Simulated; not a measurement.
`CC[CH2][AlH][CH3]` + H₂ → `C[CH2][AlH][CH3]` + CH₄ at 700 K and 1 bar (hydrogenolysis of a C–C bond).

Program: an electronic-structure code. Geometries: PBE0-D4/def2-TZVP. ΔE: electronic, gas phase. CBS: MP2 limit from def2 TZ/QZ plus the TZ coupled-cluster correction, frozen cores. This one scheme is used for every species. Each species was taken in one conformer, which may not be the lowest.

```tsv
species	CCSD(T)/CBS energy (Eh)	H − E (kJ/mol)	S (J/(mol·K))
`CC[CH2][AlH][CH3]`	-400.85199	455.4	535.3
H₂	-1.17544	46.8	155.3
`C[CH2][AlH][CH3]`	-361.58986	364.0	487.4
CH₄	-40.46206	145.9	224.0
```

H − E and S are ideal-gas, rigid-rotor, harmonic terms from PBE0-D4/def2-TZVP, for one conformer and one mirror image of each species. For small species the MP2-based limit differs from directly extrapolated CCSD(T) by up to some mEh (0.8 for H₂); such offsets cancel only in part. 1 Eh = 2625.50 kJ/mol, R = 8.31446 J/(mol·K).

Problem. By hand: ΔE, ΔH, ΔS and ΔG.

Solution. ΔE = (-361.58986) + (-40.46206) − (-400.85199) − (-1.17544) = -0.02449 Eh = -64.3 kJ/mol. Δ(H − E) = 364.0 + 145.9 − 455.4 − 46.8 = 7.7, so ΔH = -56.6 kJ/mol. ΔS = 487.4 + 224.0 − 535.3 − 155.3 = 20.8 J/(mol·K). ΔG = -56.6 − 700 × (20.8)/1000 = -71.2 kJ/mol.

Problem. By hand: the equilibrium constant, and the temperature at which ΔG would vanish if ΔH and ΔS stayed fixed.

Solution. log₁₀ K = −ΔG/(RT ln 10) = 5.3. ΔH and −TΔS have one sign here, so there is no such temperature.

ΔH outweighs TΔS. A doubt of 5 kJ/mol in ΔE shifts log₁₀ K by 0.4 here. Other conformers and mirror images would add mixing entropy, several J/(mol·K) or more a flexible species. Modes under 60 cm⁻¹, often nearly free rotors, make the harmonic entropy too high. These are equilibria of isolated gas molecules and say nothing of rates. Largest T1 diagnostic: 0.009 (customary marks: 0.02 for closed shells, 0.045 for open ones).

Wall times of runs on species here (2 to 16 atoms): PBE0-D4/def2-TZVP relaxation (4 runs), 0.15 to 31 s each; PBE0-D4/def2-TZVP vibrational analysis (4 runs), 0.15 s to 2.2 min each. They ran on 2 to 4 threads of AMD EPYC 9R45 or Intel Xeon at 2.8 GHz (where recorded). Some hosts were shared, and the program was a development build.
